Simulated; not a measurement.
`[CH3][Al]([Cl])[BH]O` + H₂ → `[CH3][AlH][Cl]` + `BO`  (hydrogenolysis of the Al–B bond)

Isolated molecules relaxed with PBE0-D4/def2-TZVP; ΔE leaves out vibrations. CBS: MP2 limit from def2 TZ/QZ plus the TZ coupled-cluster correction, frozen cores. This one scheme is used for every species. DFT in def2-TZVPP. Each species was taken in one conformer, which may not be the lowest.

CCSD(T)/CBS gives -0.56 eV.

(1) Another level gave -0.44 eV. Which?
A. CCSD(T)/def2-TZVPP
B. CCSD/def2-TZVPP
C. PBE-D4/def2-TZVPP
D. PBE/def2-TZVPP

Largest T1 diagnostic among the species: 0.014.

Answers

(1) C. PBE-D4 -0.44, CCSD(T)/def2-TZVPP -0.58, PBE -0.49, CCSD/def2-TZVPP -0.63 eV.

In def2-TZVPP, CCSD(T) changes the Hartree–Fock value by +0.27 eV (the triples alone add +0.05 eV) and MP2 changes it by +0.25 eV. The D4 term adds +0.07 eV with B3LYP and +0.04 eV with PBE0; it sums over pairs of atoms, weighted by their polarisabilities, and B3LYP, whose exchange is more repulsive, gets the larger term.

B3LYP here is the variant with VWN-RPA as its local correlation; programs differ in this.

CCSD(T)/CBS has its own doubt, a few kJ/mol and more with outer-core shells, so smaller differences from it don't rank the levels.

Wall-clock times of runs on species here (2 to 10 atoms): PBE-D4/def2-TZVPP single point (4 runs), 0.1 to 2.2 s each on 2 to 4 threads; PBE0-D4/def2-TZVP vibrational analysis (3 runs), 0.15 to 58 s each on 2 threads. The processor was Arm Neoverse V1 (where recorded). Some hosts were shared, and the program was a development build.
